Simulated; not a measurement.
Species: CHF, charge 0, singlet. The singlet is the ground state of this carbene. CHF (SMILES [CH]F).
B3LYP-D3(BJ)/def2-TZVP minimum from the program:
```
C
F 1 1.3097
H 1 1.1236 2 102.28
```
Charge 0, spin multiplicity 1.

Total energies in cc-pVQZ, 12 correlated electrons, 2 frozen orbitals. Radicals and triplets start from unrestricted determinants; spin-orbit coupling is neglected. Cores are frozen in correlated methods. No relativity. The restricted determinant of CHF ([CH]F, singlet) is unstable towards broken spin symmetry in at least one set run.

```csv
method,program,energy (Eh),minus CCSDT(Q) (mEh)
HF,unnamed code,-137.82189,450.40
MP2,unnamed code,-138.24182,30.46
CCSD,unnamed code,-138.25517,17.12
CCSD(T),unnamed code,-138.27102,1.27
CCSDT(Q),unnamed code,-138.27229,0.00
```

Rough core times of the program's runs on a shared machine: CCSD(T) under 20 s, CCSDT(Q) 20 min.
